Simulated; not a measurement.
Cost and difference from CCSD(T) for [BHN]− (multiplicity 1, 83 basis functions): one start relaxed (with any descent from a saddle) and its vibrations computed at each level with the program in def2-TZVPD; correlated levels with the program's default frozen cores. Costs are ratios of processor time on one shared machine, given to one figure, and levels within a factor of 2 count as equal; they include the program's searches for a lower electronic state, finite-difference vibrations and, for the cheapest levels, a share of start-up time. The cheapest run took about 9 core-seconds; the ratios of the correlated levels grow steeply with the size of the molecule.

End geometry at CCSD(T) (restricted):

```xyz
3

B     -0.0234     0.0127    -0.0111
N      1.0136    -0.5511     0.4805
H     -0.9902     0.5384    -0.4695
```
Charge -1, spin multiplicity 1.

| level | relative cost | geometry steps | largest bond-length difference (Å) | mean absolute wavenumber difference, modes matched by rank (cm⁻¹) |
|---|---|---|---|---|
| HF | 1 | 8 | 0.035 | 148 |
| r2SCAN0 | 3 | 9 | 0.022 | 71 |
| MP2 | 4 | 8 | 0.008 | 28 |
| CCSD(T) | 40 | 9 | zero by definition | zero by definition |

CCSD(T) costs about 40 times the cheapest level here. Below it, the mean wavenumber difference runs from 28 cm⁻¹ (MP2) to 148 cm⁻¹ (HF).

CCSD(T) is a level with limits of its own, so these are differences from it and not errors.
